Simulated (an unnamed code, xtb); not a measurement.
**Two structures of C4H8AlB**

Structure I: a singlet given by its coordinates. Structure II: `B[CH2][Al]([CH3])[C]#C`, a singlet. Both are isolated molecules in the gas phase, relaxed with B3LYP-D3(BJ)/def2-SVP; the shapes shown needn't be the lowest conformers.

I (Å):

```yaml
atoms:
  - { symbol: C, position_ang: [-2.0290, 1.9486, 0.6688] }
  - { symbol: C, position_ang: [1.1685, 1.6474, -0.4388] }
  - { symbol: C, position_ang: [1.7403, 0.7435, 0.3617] }
  - { symbol: C, position_ang: [2.0188, -0.1419, 1.2779] }
  - { symbol: Al, position_ang: [-0.5681, 0.8162, 1.3465] }
  - { symbol: B, position_ang: [0.7877, -0.5202, 2.3016] }
  - { symbol: H, position_ang: [0.4137, -1.6785, 2.1972] }
  - { symbol: H, position_ang: [1.0025, -0.1845, 3.4565] }
  - { symbol: H, position_ang: [-2.9515, 1.8181, 1.2601] }
  - { symbol: H, position_ang: [-2.2649, 1.7070, -0.3828] }
  - { symbol: H, position_ang: [-1.7545, 3.0178, 0.7019] }
  - { symbol: H, position_ang: [1.2719, 2.7247, -0.2531] }
  - { symbol: H, position_ang: [0.7345, 1.3634, -1.4066] }
  - { symbol: H, position_ang: [3.0170, -0.5958, 1.3475] }
```

Close contacts (Å): C1–Al5 1.97, C2–C3 1.34, C3–C4 1.30, C3–Al5 2.51, C4–B6 1.65, Al5–B6 2.13, C1–H9 1.10, C1–H10 1.10, C1–H11 1.10, C2–H12 1.10, C2–H13 1.10, C4–H14 1.10, B6–H7 1.22, B6–H8 1.22.

II (Å):

```yaml
atoms:
  - { symbol: C, position_ang: [-2.1001, 0.3330, 2.2021] }
  - { symbol: C, position_ang: [1.0669, 1.4926, 1.4811] }
  - { symbol: C, position_ang: [0.1827, -1.6716, 0.8379] }
  - { symbol: C, position_ang: [0.4697, -2.7897, 0.4352] }
  - { symbol: Al, position_ang: [-0.2711, 0.0773, 1.4697] }
  - { symbol: B, position_ang: [-2.8735, 0.8688, 1.0114] }
  - { symbol: H, position_ang: [-2.8721, 2.0528, 0.7538] }
  - { symbol: H, position_ang: [-3.4200, 0.1178, 0.2354] }
  - { symbol: H, position_ang: [-2.3689, -0.6745, 2.5580] }
  - { symbol: H, position_ang: [-1.9127, 1.0459, 3.0234] }
  - { symbol: H, position_ang: [0.6482, 2.4768, 1.7453] }
  - { symbol: H, position_ang: [1.8710, 1.2636, 2.2033] }
  - { symbol: H, position_ang: [1.5542, 1.5801, 0.4944] }
  - { symbol: H, position_ang: [0.7211, -3.7731, 0.0796] }
```

Problem. Estimate E(II) − E(I) at the level CCSD(T)/def2-SVP + ΔMP2/def2-TZVPP.

Solution. Calculated at CCSD(T)/def2-SVP + ΔMP2/def2-TZVPP: E(II) − E(I) = −25.9 kcal/mol, so structure II lies lower.

The same difference at several levels:

```
                             level               geometry  E(II) − E(I) (kcal/mol)  departure from the last row (kcal/mol)  job, with rough time for the two
                          GFN2-xTB               GFN2-xTB                      −2.6                                   +23.3                      optimisation
                         HF/STO-3G               GFN2-xTB                     −46.7                                   −20.8              single point, 0.46 s
                r2SCAN-D4/def2-SVP               GFN2-xTB                     −19.1                                    +6.8                 single point, 4 s
             B3LYP-D3(BJ)/def2-SVP  B3LYP-D3(BJ)/def2-SVP                     −21.1                                    +4.8                optimisation, 68 s
                       HF/def2-SVP  B3LYP-D3(BJ)/def2-SVP                     −38.9                                   −13.0           part of the CCSD(T) run
                      MP2/def2-SVP  B3LYP-D3(BJ)/def2-SVP                     −29.6                                    −3.7           part of the CCSD(T) run
                  CCSD(T)/def2-SVP  B3LYP-D3(BJ)/def2-SVP                     −26.2                                    −0.3                      single point
CCSD(T)/def2-SVP + ΔMP2/def2-TZVPP  B3LYP-D3(BJ)/def2-SVP                     −25.9                                                        single point, 36 s
```

None of the levels shown reverses the order. The largest departure from CCSD(T)/def2-SVP + ΔMP2/def2-TZVPP is that of GFN2-xTB, 23.3 kcal/mol. The last row adds to CCSD(T) the change of the MP2 difference between the two basis sets, here +0.3 kcal/mol.

With thermal terms from frequencies at re-optimised GFN2-xTB minima (ideal gas, soft modes damped towards free rotors, one conformer each, 298.15 K, 1 atm): on the last row, ΔE + ΔZPE = −27.0, ΔH = −26.2, ΔG = −28.7 kcal/mol.

The correlated steps freeze 10 core orbitals. Programs: unnamed code, xtb 6.7.1; the last row on 2 threads of Intel(R) Xeon(R) 6975P-C (Granite Rapids) on a shared host.
